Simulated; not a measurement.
The numbers below are computed, except where a source is named.
Valence configurations of Pu II (all share [Rn]). Level of theory: scalar-relativistic Kohn-Sham, PBE, spin-polarised, spherical densities, finite nucleus; open shells are filled with parallel spins first (spin-orbit coupling, left out, can overturn this in heavy ions); Fermi nuclear charge, rms radius 5.8948 fm (a radial shooting solver on a logarithmic mesh with Libxc functionals). Order these by energy: 5f4 7p3; 5f4 7s1 7p2; 5f6 6d0.5 7p0.5; 5f5 7p2; 5f6 7s1; 5f5.5 7s1 7p0.5; 5f5 7s1 7p1; 5f7; 5f6.5 7s0.5; 5f6 6d0.5 7s0.5.

Answer. From the lowest, in eV above it: 5f6 7s1 0.000; 5f6.5 7s0.5 0.410; 5f6 6d0.5 7s0.5 1.020; 5f7 1.446; 5f5.5 7s1 7p0.5 2.461; 5f6 6d0.5 7p0.5 2.975; 5f5 7s1 7p1 6.037; 5f5 7p2 10.687; 5f4 7s1 7p2 16.845; 5f4 7p3 22.184. NIST lists [Rn] 5f6 7s1 as the ground configuration; this level of theory agrees among the configurations tried. The energies are those of spherical high-spin densities, not of single terms.

Timing: 10 timed runs behind this took 0.43 to 0.47 s of wall time each (median 0.45 s), on one thread (processor not recorded).
